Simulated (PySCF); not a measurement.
## How the method moves the HOMO and LUMO of `CC(=O)S[SiH3]`

Species: C2H6OSSi.
Cartesian coordinates in Å at the PBE0-D3(BJ)/def2-SVP level; atoms count from 1:
```xyz
11
C2H6OSSi angstrom
C     -2.0797    0.3597    0.5643
C     -0.6708    0.2357    0.0593
O     -0.2753    0.7004   -0.9783
S      0.4190   -0.6873    1.1500
Si     2.1751   -0.4621   -0.1051
H     -2.0856    0.8622    1.5432
H     -2.6728    0.9335   -0.1587
H     -2.5181   -0.6397    0.7052
H      3.2320   -1.1806    0.6649
H      2.5409    0.9721   -0.2517
H      1.9731   -1.1201   -1.4236
```

Basis pcSseg-2 throughout (PySCF), one geometry. Isolated species at its PBE0-D3(BJ)/def2-SVP geometry (one conformer only).

Problem. How do the orbital energies, the gap and the dipole change with the method?

Solution. 
```
   method                    kind  HOMO (eV)  LUMO (eV)  gap (eV)  μ (D)  SCF cycles
     BLYP                     GGA      -6.27      -1.81      4.46   1.40          16
     OPBE                     GGA      -6.35      -1.86      4.49   1.35          16
      PBE                     GGA      -6.39      -1.95      4.44   1.38          16
    B97-D                     GGA      -6.40      -1.85      4.55   1.39          16
     BP86                     GGA      -6.49      -2.03      4.46   1.39          15
      KT3                     GGA      -6.52      -1.88      4.64   1.36          16
      KT2                     GGA      -6.53      -1.88      4.65   1.38          16
      LDA                     LDA      -6.55      -2.16      4.39   1.39          15
    B97-2           global hybrid      -7.56      -0.94      6.62   1.42          15
    B3LYP           global hybrid      -7.56      -1.12      6.45   1.44          15
     PBE0           global hybrid      -7.79      -0.87      6.92   1.42          15
 mPW1PW91           global hybrid      -7.82      -0.89      6.93   1.43          15
BHandHLYP           global hybrid      -8.85       0.34      9.19   1.49          13
CAM-B3LYP  range-separated hybrid      -9.09       0.32      9.40   1.43          14
  wB97X-D  range-separated hybrid      -9.62       0.97     10.59   1.40          15
  LC-wPBE  range-separated hybrid     -10.45       1.49     11.93   1.38          15
       HF            Hartree–Fock     -10.55       2.51     13.05   1.58          12
```

The HOMO spans 4.28 eV, from BLYP down to HF, and the gap runs from 4.39 eV (LDA) to 13.05 eV (HF). Over the methods BLYP (0 %), OPBE (0 %), PBE (0 %), B97-D (0 %), BP86 (0 %), KT3 (0 %), KT2 (0 %), LDA (0 %), B97-2 (21 %), B3LYP (20 %), PBE0 (25 %), mPW1PW91 (25 %), BHandHLYP (50 %), HF (100 %), a straight line through the gap against the share of exact exchange rises by 0.87 eV for each 10 % (correlation coefficient 0.998). The dipole ranges from 1.35 D (OPBE) to 1.58 D (HF). This basis has no diffuse functions.

Cost: 17 timed runs behind this (inputs of 11 atoms) took 20 to 50 s of wall time each (median 40 s), on one thread of Arm Neoverse V2 or Intel Xeon Platinum 8488C. Of these: HF/pcSseg-2 NMR shielding, 20 s; mPW1PW91/pcSseg-2 NMR shielding, 30 s; B3LYP/pcSseg-2 NMR shielding, 35 s; PBE/pcSseg-2 NMR shielding, 40 s; CAM-B3LYP/pcSseg-2 NMR shielding, 41 s; LC-wPBE/pcSseg-2 NMR shielding, 50 s. This isn't a like-for-like benchmark. The hosts were shared, so the times are rough.
